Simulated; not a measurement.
Results of a calculation; reference values are marked as such.
Correlation energies from several functionals, in hartree. Species: Tl2+ [Xe] 4f14 5d10 6s1; Pb2+ [Hg]; Yb55+ [Ne] 3s2 3p3; Cn [Rn] 5f14 6d10 7s2. Level of theory: non-relativistic Kohn-Sham, LDA (Slater exchange, Perdew-Wang correlation), spin-polarised, spherical densities, point nucleus (a radial shooting solver on a logarithmic mesh with Libxc functionals). Every spin shell is full or empty, so the densities are truly spherical. Functionals are evaluated on that one density, not self-consistently.

| functional | Tl2+ | Pb2+ | Yb55+ | Cn |
|---|---|---|---|---|
| PW92 | -8.3458 | -8.4606 | -1.9125 | -12.205 |
| VWN5 | -8.3800 | -8.4950 | -1.9183 | -12.251 |
| PBE | -4.9144 | -4.9789 | -0.66023 | -7.4196 |
| PBEsol | -5.4969 | -5.5708 | -0.79361 | -8.2423 |
| LYP | -4.3366 | -4.3968 | -0.77057 | -6.2583 |
| P86 | -5.5149 | -5.5922 | -1.1209 | -8.2934 |
| PW91 | -5.2723 | -5.3422 | -0.81616 | -7.9240 |
| TPSS | -4.9108 | -4.9772 | -0.66745 | -7.4146 |
| SCAN | -4.9407 | -5.0118 | -0.68799 | -7.4783 |
| B95 | -6.1052 | -6.1950 | -1.0950 | -9.2866 |

Run times: 4 timed runs behind this took 0.09 to 0.33 s of wall time each, on one thread (processor not recorded).
